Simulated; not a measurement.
The input:
Input:
```yaml
crystal:
  periodic: [false, false, false]
  atoms:
    - {symbol: Si, position_ang: [0.21403400, 0.21403400, 0.21403400]}
    - {symbol: H, position_ang: [-0.64210100, -0.64210100, 1.07016900]}
    - {symbol: H, position_ang: [-0.64210100, 1.07016900, -0.64210100]}
    - {symbol: H, position_ang: [1.07016900, -0.64210100, -0.64210100]}
basis:
  gaussian:
    orbitals: 3-21G.json
total_charge: -1
magnetization: {spin_polarized: false}
correlation: {method: ccsd}
```
The basis file holds 3-21G in the JSON format of the Basis Set Exchange.

Q: What does this run give for the total energy, number of basis functions, MP2 correlation energy, T1 diagnostic, coupled-cluster correlation energy (without the perturbative part)?

A: 
```
Property                                                                   Value
------------------------------------------------------------------  ------------
total energy                                                        -289.1432 Eh
number of basis functions                                                     19
MP2 correlation energy                                                -0.0580 Eh
T1 diagnostic                                                              0.008
coupled-cluster correlation energy (without the perturbative part)    -0.0779 Eh
```

A gas-phase anion may not be bound at this level; its values then depend on the basis.
